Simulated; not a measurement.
Geometry (Å), basis def2-TZVPD:
```xyz
2

Rb     0.00000     0.00000    -0.46082
F      0.00000     0.00000     1.89449
```

Output of a run of the program:

```
WARN dft: RAYON_NUM_THREADS=1 ignored (pool sized by the plan → 1); use --threads N
Functional definition: wB97M-V
integrals: 0.05 GiB planned
521 factors; their error is unknown
integrals: 0.08 GiB planned
223 factors; integrals over basis functions are off by at most 3.8e-5 eV
mean field: 0.46 GiB planned
mean field evaluation 1: about -3279.9476 eV, gradient 1.0e2 eV
mean field evaluation 2: about -3280.6332 eV, gradient 1.8e2 eV
mean field evaluation 4: about -3367.7676 eV, gradient 3.3e1 eV
mean field evaluation 8: about -3372.9365 eV, gradient 3.4e-1 eV
mean field evaluation 16: about -3372.9433 eV, gradient 7.9e-4 eV
mean field -3372.94329723 eV, -123.9533799100 hartree, gradient 7.0e-5 eV, S^2 0.750181; 2 other end points of the search recorded, 0 dependent functions left out
reference -3372.94332022 eV, -123.9533807549 hartree; 10, 9 occupied and 63, 64 virtual orbitals, 521 factors
Total energy: -3372.94332022 eV, -123.9533807549 hartree
```

Write an input that produces this run.

Several could match; the one computed here: 
Input:
```yaml
crystal:
  periodic: [false, false, false]
  atoms:
    - {symbol: Rb, position_ang: [-0.00000000, -0.00000000, -0.46082120]}
    - {symbol: F, position_ang: [0.00000000, 0.00000000, 1.89448715]}
basis:
  gaussian:
    orbitals: def2-TZVPD
hamiltonian:
  xc: {name: wB97M-V}
total_charge: -1
magnetization: {spin_polarized: true, initial_magnetization: 1}
```
